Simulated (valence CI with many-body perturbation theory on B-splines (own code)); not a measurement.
**Level structure of Fr XXXVII**

Computed by relativistic CI+MBPT: five valence electrons over a frozen Dirac-Fock core [Kr] 4d10, radial functions for each j: 7 s, 7 p, 7 d, 7 f, 4 g, 2 h, with the one-electron correlation potential Σ1, the two-electron term Σ2, the three-electron term Σ3, Breit, model QED; selected CI, second order for the rest, scaled by the run's own slope (own B-spline code, finite nucleus).

The last digits are not significant, and no measured levels were compared; by estimate large intervals hold to a few tenths of a per cent, small ones and those within an open d or f shell to about a per cent. Among the levels kept, up to 960 cm⁻¹ of a level comes from second order outside the variational space, and about a tenth of that is noise between levels of different J, which matters for small intervals. Only levels of the ground parity were solved; by the run's estimate the other parity begins above the list, which can be wrong where configurations are misplaced.

Levels 181 to 194 of 194, with energies above the lowest level, 4f5 4G°_5/2 [a]. "Leading %" is the weight of the configuration and term that name the level; weights of strongly mixed levels are sums over their largest components and can fall short.

| No. | Configuration | Term | J | E (cm⁻¹) | Leading % | Second component | g |
| --- | --- | --- | --- | --- | --- | --- | --- |
| 181 | 4f5 | 2F° | 5/2 | 465730 | 35 | 24 % 4f5 2D° | 0.959 |
| 182 | 4f5 | 2H° | 11/2 | 467620 | 48 | 24 % 4f5 2I° | 1.060 |
| 183 | 4f5 | 2D° | 3/2 | 470790 | 53 | 21 % 4f5 4F° | 0.862 |
| 184 | 4f5 | 2G° | 7/2 | 484420 | 50 | 25 % 4f5 2F° | 1.024 |
| 185 | 4f5 | 2K° | 13/2 | 486660 | 70 | 22 % 4f5 2I° | 0.974 |
| 186 | 4f5 | 2F° | 5/2 | 489260 | 79 | 9 % 4f5 4F° | 0.911 |
| 187 | 4f5 | 2G° | 9/2 | 492770 | 57 | 37 % 4f5 2H° | 1.030 |
| 188 | 4f5 | 2F° | 7/2 | 501420 | 62 | 27 % 4f5 2G° | 1.080 |
| 189 | 4f5 | 2P° | 3/2 | 504280 | 68 | 28 % 4f5 2D° | 1.185 |
| 190 | 4f5 | 2D° | 5/2 | 509130 | 42 | 35 % 4f5 2F° | 1.074 |
| 191 | 4f5 | 2G° | 7/2 | 523730 | 48 | 37 % 4f5 2F° | 1.009 |
| 192 | 4f5 | 2P° | 1/2 | 525130 | 95 | 5 % 4f5 4D° | 0.627 |
| 193 | 4f5 | 2H° | 9/2 | 532340 | 47 | 47 % 4f5 2G° | 1.009 |
| 194 | 4f5 | 2H° | 11/2 | 534370 | 92 |  | 1.084 |

Names give the largest LS component (configuration and term), which can be under half, so a name can repeat, a term be missing and a line seem to break the LS rules; names also repeat where a configuration has a term twice.

Run time: the run behind this took 6.7 min of wall time on one thread of Intel Xeon at 2.3 GHz. The host was shared with other jobs, which can slow a run.
